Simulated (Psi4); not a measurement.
Two rigid molecules brought together: C2H6 ··· F2 (SMILES CC and FF). Monomers: optimised at B3LYP-D3(BJ) (def2-TZVP), held rigid. Orientation: lowest of the rigid-body minima from ten starts at GFN2-xTB. The monomers approach along the line of their centres of mass (distance R); nothing else relaxes.

Levels: PBE/def2-TZVP, counterpoise-corrected (Psi4); PBE-D3(BJ)/def2-TZVP, counterpoise-corrected (Psi4); SAPT0/jun-cc-pVDZ, frozen core (Psi4).

Interaction energies in kcal/mol; the last columns give the difference from SAPT0:

| R / Å | PBE/def2-TZVP | PBE-D3(BJ)/def2-TZVP | SAPT0/jun-cc-pVDZ | PBE/def2-TZVP − SAPT0/jun-cc-pVDZ | PBE-D3(BJ)/def2-TZVP − SAPT0/jun-cc-pVDZ |
|---|---|---|---|---|---|
| 2.94 | 1.83 | 1.07 | 1.69 | 0.14 | -0.62 |
| 3.12 | 0.68 | 0.01 | 0.64 | 0.04 | -0.63 |
| 3.33 | 0.08 | -0.49 | 0.09 | -0.01 | -0.58 |
| 3.54 | -0.15 | -0.62 | -0.11 | -0.04 | -0.50 |
| 3.73 | -0.20 | -0.59 | -0.17 | -0.04 | -0.42 |
| 3.97 | -0.19 | -0.49 | -0.16 | -0.03 | -0.33 |
| 4.26 | -0.14 | -0.36 | -0.13 | -0.01 | -0.23 |
| 4.54 | -0.09 | -0.25 | -0.10 | 0.00 | -0.15 |
| 5.04 | -0.03 | -0.12 | -0.05 | 0.02 | -0.06 |
| 5.72 | 0.00 | -0.05 | -0.03 | 0.02 | -0.02 |
| 6.71 | 0.00 | -0.02 | -0.01 | 0.01 | -0.01 |
| 8.03 | 0.00 | -0.01 | 0.00 | 0.00 | 0.00 |

PBE/def2-TZVP is furthest from SAPT0/jun-cc-pVDZ at 2.94 (0.14 kcal/mol, above); its mean absolute difference over the points is 0.03 kcal/mol.

PBE-D3(BJ)/def2-TZVP is furthest from SAPT0/jun-cc-pVDZ at 3.12 (-0.63 kcal/mol, below); its mean absolute difference over the points is 0.30 kcal/mol.
